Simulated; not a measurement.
`OB[SiH](O)F` + `C[SeH]` → `C[Se][SiH](O)F` + `BO`  (cleavage of the Si–B bond)

Calculated with an electronic-structure code (gas phase, PBE0-D4/def2-TZVP geometries, no zero-point term in ΔE). CCSD(T)/CBS is the MP2 limit (def2-TZVPP, def2-QZVPP) plus CCSD(T) − MP2 in def2-TZVPP, frozen cores. This one scheme is used for every species. Functionals use def2-TZVPP. B3LYP here is the variant with VWN-RPA as its local correlation; programs differ in this. For Se outer-core shells are correlated without core-valence functions, which leaves a few kJ/mol of doubt a bond. Scalar relativity is left out up to krypton. One conformer a species, not always the lowest.

`OB[SiH](O)F`:

Z-matrix (Å, degrees):
```
Si
B 1 2.025
F 1 1.607 2 108.8
O 1 1.640 2 106.5 3 118.3
H 1 1.489 2 116.9 3 -118.3
O 2 1.350 1 118.0 3 119.0
H 2 1.204 1 122.3 3 -61.1
H 4 0.958 1 118.6 2 169.0
H 6 0.962 2 113.8 1 179.8
```

`C[SeH]`:

Cartesian coordinates in Å:
```
C 0.414 -0.277 0.223
Se -1.449 0.033 -0.258
H 1.032 -0.353 -0.668
H 0.431 -1.227 0.756
H 0.776 0.510 0.880
H -1.204 1.314 -0.934
```

`C[Se][SiH](O)F`:

Cartesian coordinates in Å:
```
C -1.608 -0.022 -0.713
Se 0.122 0.521 -1.463
Si 1.227 0.442 0.500
O 1.218 -1.043 1.173
F 2.712 0.905 0.153
H -1.532 -1.005 -0.254
H -1.952 0.713 0.012
H -2.302 -0.059 -1.550
H 0.673 1.333 1.536
H 1.441 -1.786 0.607
```

`BO`:

```xyz
5

B     0.128    0.230    0.328
O    -0.099   -0.046   -0.971
H     0.616    1.294    0.576
H    -0.154   -0.567    1.182
H    -0.491   -0.911   -1.116
```

```tsv
level	ΔE (kcal/mol)	difference from CCSD(T)/CBS
r2SCAN-D4	-24.1	-0.3
B3LYP-D4	-23.0	0.8
ωB97M-V	-23.8	0.0
B2PLYP	-22.8	1.0
PBE	-21.2	2.6
PBE0	-22.0	1.8
B3LYP	-21.3	2.5
HF/def2-TZVPP	-22.5	1.3
MP2/def2-TZVPP	-25.4	-1.6
SCS-MP2/def2-TZVPP	-24.0	-0.2
CCSD/def2-TZVPP	-22.3	1.5
CCSD(T)/def2-TZVPP	-22.7	1.1
HF/def2-QZVPP	-22.5	1.3
MP2/def2-QZVPP	-26.1	-2.3
HF/CBS(def2)	-22.5	1.3
CCSD/CBS(def2)	-23.4	0.4
CCSD(T)/CBS	-23.8	0
```

Largest T1 diagnostic among the species: 0.014.

The D4 term adds −1.7 kcal/mol with B3LYP and −0.9 kcal/mol with PBE0; it sums over pairs of atoms, weighted by their polarisabilities, and B3LYP, whose exchange is more repulsive, gets the larger term. From PBE to PBE0 (25 % exact exchange), in def2-TZVPP and without D4, ΔE moves by −0.8 kcal/mol.

CCSD(T)/CBS has its own doubt, a few kJ/mol and more with outer-core shells, so smaller differences from it don't rank the levels.

Wall-clock times of runs on species here (5 to 10 atoms): PBE0-D4/def2-TZVPP single point (4 runs), 0.65 to 3.8 s each on 2 to 4 threads; r2SCAN-D4/def2-TZVPP single point (4 runs), 1.5 to 6.5 s each on 2 to 4 threads; wB97M-V/def2-TZVPP single point (4 runs), 2.7 to 15 s each on 2 to 4 threads; MP2/def2-QZVPP single point (3 runs), 9.5 to 26 s each on 2 to 4 threads; CCSD(T)/def2-QZVPP single point, 37 s on 2 threads; CCSD(T)/def2-TZVPP single point (4 runs), 2.5 s to 3.9 min each on 2 to 4 threads. They ran on Arm Neoverse V1 or Arm Neoverse V2 (where recorded). Some hosts were shared with other jobs. The program was a development build.
